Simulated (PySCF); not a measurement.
CHO2, SMILES C([O])=O (connectivity only; charge and spin as stated), charge -1, multiplicity 1. Atoms are numbered in the order given.

```xyz
4

O      0.0000     1.1310     0.2084
C      0.0000     0.0000    -0.3136
O      0.0000    -1.1310     0.2084
H      0.0000     0.0000    -1.4521
```
Charge -1, spin multiplicity 1.

The structure is a stationary point at PBE0-D3(BJ)/def2-TZVPD. The multiplicity is an assumed one; other spin states were not compared. The isomer is the one that the SMILES or the coordinates give; other isomers of the formula were not compared.

These are PBE/def2-TZVPD in PySCF values and carry that method's errors.

Mulliken values depend strongly on the basis, most of all with diffuse functions as here. ESP charges are fitted to the potential on shells at 1.4 to 2.0 van der Waals radii. Atomic charges (e):

```tsv
atom	IAO	Mulliken	ESP fit	meta-Löwdin
O1	(withheld)	-0.52	-0.80	-0.64
C2	(withheld)	-0.25	0.81	0.34
O3	(withheld)	-0.52	-0.80	-0.64
H4	(withheld)	0.29	-0.22	-0.06
```

Q: Complete the blanks. (The exact figures need the calculation; the answer reports its results.)

A: 
- O1, IAO: -0.66
- C2, IAO: 0.36
- O3, IAO: -0.66
- H4, IAO: -0.04
